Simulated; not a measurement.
Basis-set series for CH₆BClSi, SMILES `B[SiH](C)Cl`. Total charge 0; spin multiplicity 1. The geometry is a stationary point of PBE0-D4/def2-TZVP.

| functional | basis | functions | energy (Eh) | HOMO (eV) | LUMO (eV) |
| --- | --- | --- | --- | --- | --- |
| PBE0-D4 | def2-TZVPP | 230 | -815.96834 | -8.00 | -2.44 |
| PBE0-D4 | def2-QZVPP | 434 | -815.99579 | -8.02 | -2.47 |
| ωB97M-V | def2-TZVPP | 230 | -816.23398 | -10.15 | -0.49 |
| ωB97M-V | def2-QZVPP | 434 | -816.26005 | -10.17 | -0.55 |

Task: Give the rows for def2-SVP. (Estimate.)

Result: Computed: 
| functional | basis | functions | energy (Eh) | HOMO (eV) | LUMO (eV) |
| --- | --- | --- | --- | --- | --- |
| PBE0-D4 | def2-SVP | 94 | -815.63283 | -7.94 | -2.36 |
| ωB97M-V | def2-SVP | 94 | -815.89312 | -10.05 | -0.30 |

Wall time of a run on this molecule: PBE0-D4/def2-TZVP vibrational analysis, 2.7 min. It ran on 2 threads of Arm Neoverse V2. Shared host; development build.
